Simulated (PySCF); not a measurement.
A side-by-side comparison of computed properties.

First species: C₆H₉NO₂Si.
Geometry (GFN2-xTB, Å), atoms numbered from 1 in this order:
```
atom  x, y, z in Å
C1    -1.357    0.656    1.773
C2    -1.657    0.939    0.302
Si3   -0.760   -0.237   -0.889
C4    -0.643   -2.125   -0.338
O5    -1.369   -3.081   -0.209
C6     0.805   -2.004   -0.098
C7     1.027   -0.714   -0.424
N8     2.169    0.038   -0.430
C9     2.081    1.329   -0.842
O10    1.057    1.849   -1.209
H11   -0.299    0.797    1.986
H12   -1.924    1.329    2.415
H13   -1.623   -0.367    2.032
H14   -1.376    1.965    0.065
H15   -2.732    0.860    0.137
H16   -0.997    0.035   -2.301
H17    1.487   -2.766    0.244
H18    3.057   -0.356   -0.145
H19    3.045    1.862   -0.807
```

Second species: C₈H₉NSi.
SMILES: `C#CC(=C)C(=C)[SiH2]CC#N`

Levels: PBE0/pcSseg-1 for dipole moment, HOMO energy, LUMO energy and HOMO–LUMO gap; GFN2-xTB for rotational constant A and rotational constant C. Geometries: GFN2-xTB. Each species is one conformer at its optimised geometry, gas phase, non-relativistic unless stated. Electronic properties by PySCF.

Dipoles, sizes and rotational constants follow the conformer. The torsions of the flexible species, by atom-mapped SMILES:
- `[CH3:1][CH2:2][Si@@H:3]1[C:4](=[O:5])[CH:6]=[C:7]1[NH:8][CH:9]=[O:10]`: C1–C2–Si3–C4 39°, C6–C7–N8–C9 179°, C7–N8–C9–O10 0°
- `[CH:1]#[C:2][C:3](=[CH2:4])[C:5](=[CH2:6])[SiH2:7][CH2:8][C:9]#[N:10]`: C2–C3–C5–C6 2°, C3–C5–Si7–C8 180°, C5–Si7–C8–C9 179°

Question: Which of the two has the higher HOMO energy, and by how much?

Answer: The first: -6.18 eV against -7.30 eV, a difference of 1.12 eV.

Question: Which of the two has the higher dipole moment, and by how much?

Answer: The first: 5.43 D against 4.54 D, a difference of 0.89 D.

Question: Which has the higher HOMO–LUMO gap?

Answer: The second: 5.57 eV against 4.62 eV, a difference of 0.95 eV.

Question: Which of the two has the higher rotational constant A, and by how much?

Answer: The second: 3.655 GHz against 1.533 GHz, a difference of 2.122 GHz.

Question: Which of the two has the higher rotational constant C, and by how much?

Answer: The first: 0.736 GHz against 0.431 GHz, a difference of 0.305 GHz.

Question: Which of the two has the higher LUMO energy, and by how much?

Answer: The first: -1.56 eV against -1.73 eV, a difference of 0.17 eV.

On the first: The dipole matches unit charges of opposite sign 1.13 Å apart (1 e·Å = 4.8032 D). A dipole of 5.43 D is allowed in C1, and pure rotational transitions are dipole-allowed.

On the second: The dipole matches unit charges of opposite sign 0.94 Å apart (1 e·Å = 4.8032 D).

Run times: of two timed runs behind this (PBE0/pcSseg-1 NMR shielding; inputs of 19 atoms), the shorter needed 69 s of wall time and the longer 81 s, on one thread of Arm Neoverse N1 or Arm Neoverse V1. The hosts were shared, so the times are rough.
